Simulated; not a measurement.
All-electron atom: Sn in [Kr] 4d10 5s2 5p2.

Method: Dirac Kohn-Sham, RPBE, spin-unpolarised, spherical densities, finite nucleus; open shells fill j = l - 1/2 first; Fermi nuclear charge, rms radius 4.6519 fm; computed with a radial shooting solver on a logarithmic mesh with Libxc functionals.

Energy parts (hartree):
| part | energy |
|---|---|
| total | -6179.18880 |
| kinetic | 6506.23465 |
| electron-nucleus | -14999.52105 |
| Hartree | 2479.66273 |
| exchange-correlation | -165.56513 |

Orbitals (lengths in bohr, moments of r in powers of bohr; r(90%) holds 90 % of the orbital's charge):
orbital  occ.  eigenvalue (hartree)  r(90%)  small-component weight
1s1/2       2             -1065.530  0.0522                3.37e-02
2s1/2       2             -160.8016   0.194                7.14e-03
2p1/2       2             -150.1853   0.173                7.16e-03
2p3/2       4             -141.7107   0.181                6.83e-03
3s1/2       2             -31.02489   0.499                2.06e-03
3p1/2       2             -26.71456   0.496                2.01e-03
3p3/2       4             -25.16678   0.512                1.92e-03
3d3/2       4             -17.55707   0.493                1.80e-03
3d5/2       6             -17.23760   0.498                1.78e-03
4s1/2       2              -4.90679    1.19                5.55e-04
4p1/2       2              -3.47478    1.27                4.94e-04
4p3/2       4              -3.19735    1.32                4.67e-04
4d3/2       4              -0.95990    1.70                3.21e-04
4d5/2       6              -0.92170    1.72                3.14e-04
5s1/2       2              -0.37668    3.58                7.03e-05
5p1/2       2              -0.13880    4.95                3.90e-05
5p3/2       0              -0.12302    5.24                3.51e-05

The highest occupied level is 5p1/2 at -3.777 eV. The electron density at the nucleus is 1.913e+05 e/bohr^3. For comparison, the ionisation energy in NIST's Atomic Spectra Database is 7.344 eV (measured). In exact Kohn-Sham theory the highest level is minus the ionisation energy, but local and semilocal functionals leave it too shallow, through self-interaction and a potential that decays too fast; potentials with the right tail come closer.

Beside tabulated values, note that spin-unpolarised runs miss the spin-polarisation part of the exchange energy of open shells.

The calculation behind this took 0.17 s (wall time) on one thread (processor not recorded).
